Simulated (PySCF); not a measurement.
Two species compared at the same levels of theory.

First species: C7H11FSi.
SMILES: `CC[Si@H]1C=CC=C1CF`

Second species: C₇H₇F₃O.
Atom-mapped SMILES: `[CH3:1][CH2:2][CH2:3][c:4]1[c:5]([C:6]([F:7])([F:8])[F:9])[c:10]1=[O:11]` (hydrogens: H12, H13, H14 on C1; H15, H16 on C2; H17, H18 on C3)

Cartesian coordinates in Å at the GFN2-xTB level; atoms count from 1:
```
atom  x, y, z in Å
C1     2.580   -0.239   -0.398
C2     1.650    0.735    0.313
C3     0.386    1.045   -0.505
C4    -0.464   -0.136   -0.653
C5    -1.732   -0.619   -0.599
C6    -3.135   -0.212   -0.361
F7    -3.968   -1.245   -0.221
F8    -3.250    0.534    0.755
F9    -3.608    0.542   -1.371
C10   -0.667   -1.541   -0.884
O11   -0.284   -2.637   -1.119
H12    2.901    0.167   -1.355
H13    2.090   -1.192   -0.576
H14    3.463   -0.420    0.209
H15    1.355    0.326    1.281
H16    2.173    1.676    0.495
H17   -0.184    1.856   -0.044
H18    0.685    1.364   -1.509
```

Levels: PBE0/pcSseg-1 for dipole moment, HOMO energy, LUMO energy and HOMO–LUMO gap; GFN2-xTB for rotational constant A and rotational constant C. Geometries: GFN2-xTB. All species are isolated and taken at one optimised geometry, non-relativistic unless stated. Electronic properties by PySCF.

The conformers computed, where there is a choice (atom-mapped SMILES and torsion angles):
- `[CH3:1][CH2:2][Si@H:3]1[CH:4]=[CH:5][CH:6]=[C:7]1[CH2:8][F:9]`: C1–C2–Si3–C4 75°, C6–C7–C8–F9 -178°
- `[CH3:1][CH2:2][CH2:3][c:4]1[c:5]([C:6]([F:7])([F:8])[F:9])[c:10]1=[O:11]`: C1–C2–C3–C4 66°, C2–C3–C4–C5 135°, C4–C5–C6–F7 -169°

| property | column X | column Y |
| --- | --- | --- |
| dipole moment | 1.38 D | 4.21 D |
| HOMO energy | -6.48 eV | -7.45 eV |
| LUMO energy | -1.48 eV | -1.75 eV |
| HOMO–LUMO gap | 5.00 eV | 5.70 eV |
| rotational constant A | 1.572 GHz | 1.895 GHz |
| rotational constant C | 0.745 GHz | 0.511 GHz |

Question: Which column belongs to which species?

Answer: Column X is the first species and column Y the second. The first has 20 atoms and 76 electrons, the second 18 and 84.

Question: How does each property change from the first species to the second?

Answer: dipole moment +2.83 D; HOMO energy -0.97 eV; LUMO energy -0.27 eV; HOMO–LUMO gap +0.70 eV; rotational constant A +0.323 GHz; rotational constant C -0.234 GHz.

On the first: A dipole of 1.38 D is allowed in C1, and pure rotational transitions are dipole-allowed. The dipole equals about 4.6 × 10⁻³⁰ C·m (1 D = 3.33564 × 10⁻³⁰ C·m).

On the second: The dipole matches unit charges of opposite sign 0.88 Å apart (1 e·Å = 4.8032 D). A dipole of 4.21 D is allowed in C1, and pure rotational transitions are dipole-allowed.

Of two timed runs behind this (PBE0/pcSseg-1 NMR shielding; inputs of 18 to 20 atoms), the shorter needed 69 s of wall time and the longer 70 s, on one thread of Arm Neoverse N1 (where recorded). Some hosts were shared with other jobs, which can slow a run.
